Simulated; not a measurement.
`[CH3][In]([CH3])[NH2]` + H₂O → `[CH3][In]([CH3])[OH]` + NH₃  (formal hydrolysis of the In–N bond)

Isolated molecules relaxed with PBE0-D4/def2-TZVP; ΔE leaves out vibrations. CBS: MP2 limit from def2 TZ/QZ plus the TZ coupled-cluster correction, frozen cores. This one scheme is used for every species. DFT in def2-TZVPP. HSE06 is defined as in plane-wave codes. Elements past krypton have def2 core potentials. For In outer-core shells are correlated without core-valence functions, which leaves a few kJ/mol of doubt a bond. One conformer a species, not always the lowest.

`[CH3][In]([CH3])[NH2]`:

Cartesian coordinates in Å:
```
C -2.117 0.076 0.085
In 0.027 0.049 -0.045
C 1.494 -1.101 1.023
N 0.799 1.326 -1.408
H -2.434 0.328 1.098
H -2.526 -0.906 -0.161
H -2.530 0.812 -0.607
H 1.460 -2.144 0.701
H 2.495 -0.711 0.832
H 1.302 -1.074 2.097
H 0.250 1.919 -2.009
H 1.780 1.427 -1.605
```

H₂O:

```xyz
3

O    -0.269    0.269   -0.083
H    -0.403   -0.575    0.354
H     0.671    0.306   -0.271
```

`[CH3][In]([CH3])[OH]`:

```xyz
11

C    -1.320   -0.118   -1.506
In    0.167    0.192    0.013
C     0.770   -0.778    1.820
O     1.339    1.792   -0.296
H    -1.550    0.825   -2.003
H    -2.234   -0.533   -1.081
H    -0.939   -0.820   -2.251
H     1.553   -0.184    2.290
H     1.155   -1.776    1.606
H    -0.073   -0.878    2.506
H     1.132    2.279   -1.096
```

NH₃:

Cartesian coordinates in Å:
```
N 0.236 0.091 0.125
H 0.053 -0.883 0.331
H -0.576 0.616 0.427
H 0.287 0.176 -0.883
```

```
        level  ΔE (eV)
     HSE06-D4    -0.27
     BHLYP-D4    -0.28
      r2SCAN0    -0.29
CCSD/def2-SVP    -0.29
```

(1) What does CCSD(T)/CBS give? (An estimate is asked.)

Largest T1 diagnostic among the species: 0.014.

## Answers

(1) Computed: -0.26 eV. The listed levels differ from it by -0.01, -0.02, -0.03, -0.03 eV.

In def2-TZVPP, CCSD(T) changes the Hartree–Fock value by +0.03 eV (the triples alone add −0.00 eV) and MP2 changes it by +0.04 eV. At CCSD(T), def2-SVP lies −0.03 eV from the extrapolated value and def2-TZVPP +0.00 eV.

CCSD(T)/CBS has its own doubt, a few kJ/mol and more with outer-core shells, so smaller differences from it don't rank the levels.

Wall-clock times of runs on species here (3 to 12 atoms): PBE0-D4/def2-TZVPP single point (4 runs), 0.2 to 2.7 s each; BHLYP-D4/def2-TZVPP single point (4 runs), 0.25 to 2.9 s each; CCSD(T)/def2-SVP single point (4 runs), 0.15 to 7.5 s each; PBE0-D4/def2-TZVP relaxation (4 runs), 0.8 to 64 s each; CCSD(T)/def2-TZVPP single point (4 runs), 0.3 s to 3.7 min each; PBE0-D4/def2-TZVP vibrational analysis (4 runs), 0.8 s to 2.6 min each. They ran on 2 to 4 threads of AMD EPYC 7R13 or Arm Neoverse V2 (where recorded). Some hosts were shared, so the times are rough. The program was a development build.
